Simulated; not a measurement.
Values are calculated unless marked as measured or tabulated.
Ionisation ladder of manganese, from Mn to Mn21+. Each ion is in the ground configuration listed by NIST, and IE = E(next ion) - E(this ion). Code: a radial shooting solver on a logarithmic mesh with Libxc functionals. Model: scalar-relativistic Kohn-Sham, exchange-only LDA, spin-polarised, spherical densities, point nucleus; open shells are filled with parallel spins first.

species  configuration  E (hartree)  IE, Delta-SCF (eV)  -e(HOMO) (eV)     HOMO  <r> HOMO (bohr)  IE, NIST (eV)       kind  error (eV)
Mn        [Ar] 3d5 4s2  -1154.28080               6.061          3.524  4s down             3.44          7.434       exp.      -1.373
Mn+       [Ar] 3d5 4s1  -1154.05808              15.941         12.284    4s up             2.75         15.640       exp.      +0.301
Mn2+          [Ar] 3d5  -1153.47227              33.062         24.916    3d up             1.14          33.67       exp.      -0.606
Mn3+          [Ar] 3d4  -1152.25728              51.096         41.665    3d up             1.04           51.2  semi-emp.      -0.114
Mn4+          [Ar] 3d3  -1150.37955              71.422         60.908    3d up            0.965           72.4  semi-emp.      -0.988
Mn5+          [Ar] 3d2  -1147.75486              93.731         82.270    3d up            0.906          95.60       exp.      -1.873
Mn6+          [Ar] 3d1  -1144.31030              117.80         105.49    3d up            0.858         119.20       exp.        -1.4
Mn7+              [Ar]  -1139.98118              193.65         180.82       3p            0.813          195.5  semi-emp.        -1.8
Mn8+      [Ne] 3s2 3p5  -1132.86450              219.72         206.64  3p down            0.795          221.9  semi-emp.        -2.2
Mn9+      [Ne] 3s2 3p4  -1124.78994              246.00         232.90  3p down            0.778          248.6  semi-emp.        -2.6
Mn10+     [Ne] 3s2 3p3  -1115.74973              282.48         268.13    3p up            0.758          286.1  semi-emp.        -3.6
Mn11+     [Ne] 3s2 3p2  -1105.36865              311.56         296.99    3p up            0.743            314  semi-emp.        -2.8
Mn12+     [Ne] 3s2 3p1  -1093.91915              340.77         326.22    3p up            0.728            344  semi-emp.        -2.8
Mn13+         [Ne] 3s2  -1081.39611              401.06         387.91       3s            0.720          403.0  semi-emp.        -1.9
Mn14+         [Ne] 3s1  -1066.65737              435.05         421.54    3s up            0.709         435.17  semi-emp.        -0.1
Mn15+             [Ne]  -1050.66940              1133.0         1088.9       2p            0.242           1134  semi-emp.        -0.7
Mn16+     [He] 2s2 2p5  -1009.03235              1222.1         1177.6  2p down            0.238           1224  semi-emp.        -2.0
Mn17+     [He] 2s2 2p4   -964.12026              1311.0         1267.0  2p down            0.233           1320  semi-emp.        -9.3
Mn18+     [He] 2s2 2p3   -915.94022              1436.9         1388.3    2p up            0.227           1431  semi-emp.        +6.0
Mn19+     [He] 2s2 2p2   -863.13341              1535.0         1486.0    2p up            0.223           1537  semi-emp.        -2.2
Mn20+     [He] 2s2 2p1   -806.72251              1632.7         1584.3    2p up            0.220           1643  semi-emp.       -10.5
Mn21+         [He] 2s2   -746.72223              1779.0         1742.8       2s            0.253           1789  semi-emp.        -9.7

Reference values: NIST Atomic Spectra Database (exp. = measured, semi-emp. = semi-empirical, theory = theoretical value adopted there). Errors are taken from the NIST values before rounding. The ionisation energy per charge of the ion left behind rises most, in proportion, at Mn15+ ([Ne]), from 29.004 to 70.813 eV. Against the entries that are not theoretical the mean signed error is -1.4 % and the largest -18.5 %. Open shells are spherical and high-spin; term and fine-structure splittings are not resolved.

Cost: 23 timed runs behind this took 0.04 to 2.9 s of wall time each (median 0.09 s), on one thread (processor not recorded).
